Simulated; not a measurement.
`C[Si](O)(F)[SiH3]` + NH₃ → `C[Si](N)(O)F` + SiH₄  (cleavage of the Si–Si bond)

Program: an electronic-structure code. Geometries: PBE0-D4/def2-TZVP. ΔE: electronic, gas phase. CCSD(T)/CBS adds triple-zeta CCSD(T) − MP2 to the extrapolated MP2 energy (def2 sets, frozen cores). This one scheme is used for every species. Functionals use def2-TZVPP. HSE06 is defined as in plane-wave codes. Each species was taken in one conformer, which may not be the lowest.

| level | ΔE (kcal/mol) | difference from CCSD(T)/CBS |
| --- | --- | --- |
| BLYP-D4 | -18.7 | 1.8 |
| HSE06-D4 | -17.8 | 2.7 |
| BHLYP-D4 | -22.2 | -1.7 |
| ωB97X-V | -20.3 | 0.2 |
| PBE-QIDH | -20.7 | -0.2 |
| BLYP | -19.0 | 1.5 |
| r2SCAN | -20.1 | 0.4 |
| PBE0 | -18.2 | 2.3 |
| r2SCANh | -20.6 | -0.1 |
| r2SCAN0 | -21.2 | -0.7 |
| HSE06 | -18.2 | 2.3 |
| LC-ωPBE | -20.1 | 0.4 |
| HF/def2-SVP | -25.1 | -4.6 |
| SCS-MP2/def2-TZVPP | -22.6 | -2.1 |
| CCSD/def2-TZVPP | -21.6 | -1.1 |
| MP2/CBS(def2) | -21.9 | -1.4 |
| CCSD(T)/CBS | -20.5 | 0 |

Largest T1 diagnostic among the species: 0.012.

From BLYP to BHLYP (50 % exact exchange), in def2-TZVPP and without D4, ΔE moves by −4.1 kcal/mol. Leaving LDA and LC-ωPBE aside and taking each functional with its dispersion term where it has one, the values, not all of them listed here, spread over 6.4 kcal/mol, from BHLYP-D4 to PBE-D4. LDA lies −2.5 kcal/mol from PBE without D4.

CCSD(T)/CBS has its own doubt, a few kJ/mol and more with outer-core shells, so smaller differences from it don't rank the levels.

Wall times of runs on species here (4 to 12 atoms): BLYP-D4/def2-TZVPP single point (4 runs), 0.46 to 2.2 s each; BHLYP-D4/def2-TZVPP single point (4 runs), 0.5 to 3.8 s each; wB97X-V/def2-TZVPP single point (4 runs), 1.9 to 9.5 s each; PBE0-D4/def2-TZVP vibrational analysis (4 runs), 7.5 s to 2.9 min each. They ran on 2 to 4 threads of various AMD EPYC, Arm Neoverse and Intel Xeon processors (where recorded). Some hosts were shared, and the program was a development build.
